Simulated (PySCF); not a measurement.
**One molecule, a ladder of functionals, a line**

Molecule: SMILES CC(=C)BC, C4H9B.

Geometry:
| atom | x (Å) | y (Å) | z (Å) |
| --- | --- | --- | --- |
| C1 | -1.564 | 1.260 | 0.376 |
| C2 | -0.651 | 0.268 | 0.362 |
| C3 | -1.046 | -1.158 | 0.625 |
| B4 | 0.824 | 0.660 | 0.049 |
| C5 | 2.016 | -0.351 | -0.007 |
| H6 | -2.628 | 1.079 | 0.577 |
| H7 | -1.269 | 2.296 | 0.183 |
| H8 | -0.824 | -1.797 | -0.247 |
| H9 | -2.117 | -1.263 | 0.856 |
| H10 | -0.473 | -1.581 | 1.467 |
| H11 | 1.056 | 1.841 | -0.130 |
| H12 | 2.691 | -0.144 | -0.853 |
| H13 | 1.740 | -1.416 | -0.012 |
| H14 | 2.631 | -0.170 | 0.897 |

GIAO shieldings (ppm, equivalent atoms averaged) in PySCF 2.14 on the PBE0-D3(BJ)/def2-SVP geometry, basis pcSseg-1, gas phase, non-relativistic:

| functional | exact exchange (%) | σ(C5) | σ(B4) |
| --- | --- | --- | --- |
| BLYP | 0 | 162.7 | 15.9 |
| BP86 | 0 | 166.4 | 19.5 |
| PBE | 0 | 166.6 | 18.0 |
| B3LYP | 20 | 167.2 | 20.3 |
| PBE0 | 25 | 171.9 | 23.8 |
| mPW1PW91 | 25 | 171.2 | 24.3 |
| HF | 100 | 180.9 | 41.5 |

(1) Fit each shielding as a line in the percentage of exact exchange.

(2) What does the line predict for BHandHLYP (50 %), and what does the run give?

## Answers

(1) σ(C5) = 165.7 + 0.16 x (rms 1.7 ppm); σ(B4) = 17.5 + 0.24 x (rms 1.3 ppm). The functionals also differ in their semilocal parts, which the line can't hold; Hartree–Fock has no correlation at all.

(2) σ(C5): 173.7 predicted, 172.9 computed; σ(B4): 29.5 predicted, 27.3 computed ppm.

Cost: 8 timed runs behind this (inputs of 14 atoms) took 4.2 to 15 s of wall time each (median 11 s), on one thread of Arm Neoverse V1 or Arm Neoverse V2. Among them: HF/pcSseg-1 NMR shielding, 4.2 s; B3LYP/pcSseg-1 NMR shielding, 9.1 s; mPW1PW91/pcSseg-1 NMR shielding, 9.6 s; PBE0/pcSseg-1 NMR shielding, 12 s; PBE/pcSseg-1 NMR shielding, 15 s; BP86/pcSseg-1 NMR shielding, 15 s. Each time covers all that its run computed. The hosts were shared with other jobs, which can slow a run.
